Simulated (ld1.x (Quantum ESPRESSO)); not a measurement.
# Scattering properties, TM potential for antimony (Sb)

```
Element                 : antimony
Generator               : ld1.x (Quantum ESPRESSO) 7.5
Type                    : norm-conserving Troullier–Martins (Kleinman–Bylander form)
Functional              : PBE
Relativity              : scalar-relativistic
Frozen core             : [Ar] 3d10
Valence charge          : 23
Reference configuration : 4s2 4p6 4d10 5s2 5p3
Partial waves           : 4s (bound): rc 0.75 bohr; 4p (bound): rc 1.05 bohr; 4d (bound): rc 1.15 bohr
Local potential         : the d channel
Core correction         : Bessel-smoothed model core, default radius (core density twice the valence density)
```

Occupied shells without a wave of their own: 5p, 5s. They enter only through the test configuration that unscreens the potential, and ld1.x also counts them in the model core charge.

The phase is arctan(r·u′/u) with u = r·R(r), unwrapped; energies in Ry, scanned from -13 to 5 Ry. A pole is an energy at which the radial function vanishes at the test radius. The pseudo phase is shifted by a multiple of π to meet the all-electron one at the reference energy, and phase errors are pseudo minus all-electron; the curves can meet again beyond the range given. Levels narrower than the energy grid can be missing from the lists of poles.

Q: For each channel, where are the poles, and over which energies does the pseudopotential scatter like the atom?

A:

```tsv
channel	radius (bohr)	reference energy (Ry)	poles, all-electron	poles, pseudo	unbroken range about the reference energy with phases within 0.05 rad	phase error 1 Ry above the reference energy (rad)
s	1.25	-10.94	-9.00	-9.01	below 3.3	-0.000
p	1.25	-7.48	-4.85	-4.86	the whole range	-0.000
d	1.25	-2.46	1.50	1.49	the whole range	-0.000
```

ld1.x takes every shell without a wave as core, so the model core holds the 5p, 5s electrons as well and exchange and correlation see them twice. This cancels in the reference configuration, but the file is broken for other ones, and its errors say nothing about a proper core correction.

Phases in the s channel:

```json
{"E (Ry)": "-13.00", "all-electron": "0.667", "pseudo": "0.665"}
{"E (Ry)": "-12.04", "all-electron": "-0.403", "pseudo": "-0.405"}
{"E (Ry)": "-11.08", "all-electron": "-1.206", "pseudo": "-1.206"}
{"E (Ry)": "-10.12", "all-electron": "-1.451", "pseudo": "-1.451"}
{"E (Ry)": "-9.16", "all-electron": "-1.558", "pseudo": "-1.559"}
{"E (Ry)": "-8.20", "all-electron": "-1.621", "pseudo": "-1.621"}
{"E (Ry)": "-7.24", "all-electron": "-1.664", "pseudo": "-1.665"}
{"E (Ry)": "-6.28", "all-electron": "-1.698", "pseudo": "-1.699"}
{"E (Ry)": "-5.32", "all-electron": "-1.727", "pseudo": "-1.728"}
{"E (Ry)": "-4.36", "all-electron": "-1.754", "pseudo": "-1.756"}
{"E (Ry)": "-3.40", "all-electron": "-1.781", "pseudo": "-1.784"}
{"E (Ry)": "-2.44", "all-electron": "-1.809", "pseudo": "-1.813"}
{"E (Ry)": "-1.48", "all-electron": "-1.840", "pseudo": "-1.845"}
{"E (Ry)": "-0.52", "all-electron": "-1.875", "pseudo": "-1.883"}
{"E (Ry)": "0.44", "all-electron": "-1.917", "pseudo": "-1.929"}
{"E (Ry)": "1.40", "all-electron": "-1.970", "pseudo": "-1.987"}
{"E (Ry)": "2.36", "all-electron": "-2.037", "pseudo": "-2.067"}
{"E (Ry)": "3.32", "all-electron": "-2.130", "pseudo": "-2.180"}
{"E (Ry)": "4.28", "all-electron": "-2.263", "pseudo": "-2.355"}
```

The run behind this took 1.2 s of wall time on one thread (processor not recorded).
